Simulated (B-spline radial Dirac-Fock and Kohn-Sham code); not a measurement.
Level of theory: Dirac-Fock energy differences between relaxed states, corrected for Breit and QED terms; a radial finite-basis atomic code. Free atoms and ions in their tabulated ground configurations, energies from the vacuum level.

Q: Order these levels by binding energy, lowest first.
A. Md⁵⁺ 4p1/2
B. Pm⁴⁺ 3p3/2
C. Lu⁺ 3p1/2
D. Lu 3d3/2
E. Ra⁵⁺ 4p1/2
F. Lu⁴⁺ 3d3/2

A: E (1125.6 eV), B (1424.8 eV), D (1647.9 eV), F (1702.6 eV), A (1906.1 eV), C (2284.8 eV).

Values without a named source are computed, but for edge energies of neutral atoms, which are taken from tables.
